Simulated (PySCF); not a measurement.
## Electron correlation in Fm⁷²⁺ (fermium, charge +72)

Starting occupation: [Ar] 3d10. Calculation: PySCF 2.14, in an uncontracted even-tempered set (17 s from 9.4 bohr⁻², ratio 2.6; 15 p from 12 bohr⁻², ratio 2.6; 10 d from 12 bohr⁻², ratio 2.6; 5 f from 13 bohr⁻², ratio 2.8); X2C-1e with screened-nucleus spin-orbit coupling, Gaussian nucleus. Frozen: [Ar]; 10 electrons correlated; the 94 highest virtual spinors left out.

MP2 pair energies summed by pair of shells (mhartree):

```json
{"pair": "3d3/2-3d5/2", "energy": "-192.49", "share (%)": "49.5"}
{"pair": "3d5/2-3d5/2", "energy": "-136.86", "share (%)": "35.2"}
{"pair": "3d3/2-3d3/2", "energy": "-59.49", "share (%)": "15.3"}
```

Total MP2 correlation energy: -388.83 mhartree.

The virtual space was cut to 70 spinors, which keep -384.19 of the -388.83 mhartree of MP2 correlation.

| level | correlation energy (mhartree) |
| --- | --- |
| CCSD | -381.73 |
| (T) | -0.07 |
| CCSD(T) | -381.80 |

Diagnostics: T1 = 2.5e-05, largest double amplitude 0.003.

Q: Is a single reference adequate?

A: Yes: T1 lies below 0.03 and no double amplitude reaches 0.07.

At this charge the one-electron X2C treatment keeps the bare 1/r₁₂, with no two-electron picture change or Breit term. The effect here is smaller than on the frozen 1s shell.

Timing: of two timed runs behind this, the shorter needed 4.8 s of wall time and the longer 62 s, on one thread of Arm Neoverse V2. The hosts were shared, so the times are rough. Work shared with other runs, such as the integrals, isn't counted.
